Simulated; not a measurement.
Reactions of `CC=C(O)Cl`.

Computed with an electronic-structure code on PBE0-D4/def2-TZVP structures; ΔE is electronic, products minus reactants. CCSD(T)/CBS adds triple-zeta CCSD(T) − MP2 to the extrapolated MP2 energy (def2 sets, frozen cores). This one scheme is used for every species. Double bonds are as drawn, so ΔE can hold a change between cis and trans. Functionals use def2-TZVPP. def2 core potentials past Kr. For Br, Sb, Se outer-core shells are correlated without core-valence functions, which leaves a few kJ/mol of doubt a bond. Scalar relativity is left out up to krypton. One conformer a species, not always the lowest.

```
                                                    reaction  ωB97M-V (eV)  PBE-D4 (eV)  HF/CBS(def2) (eV)  CCSD(T)/CBS(def2) (eV)
                   `C/C=C(\O)Cl` + HBr → `C/C=C(\O)Br` + HCl          0.00        -0.01               0.03                   -0.04
                        `C/C=C(\O)Cl` + H₂ → `C/C=C/O` + HCl         -0.73        -0.62              -1.02                   -0.74
`C/C=C(\O)Cl` + `C[S][SbH2]` → `C[S][SbH][CH3]` + `C=C(O)Cl`         -0.13        -0.11              -0.09                   -0.18
            `C/C=C(\O)Cl` + `P[SeH]` → `C[Se]P` + `C=C(O)Cl`          0.15         0.15               0.15                    0.14
```

Largest T1 diagnostic: 0.013, for `C[S][SbH2]`.

Wall times of runs on species here (2 to 11 atoms): PBE0-D4/def2-TZVPP single point (11 runs), 0.05 to 6 s each; CCSD(T)/def2-TZVPP single point (11 runs), 0.1 s to 3.8 min each. They ran on 2 to 4 threads of various AMD EPYC, Arm Neoverse and Intel Xeon processors (where recorded). Some hosts were shared, so the times are rough. The program was a development build.
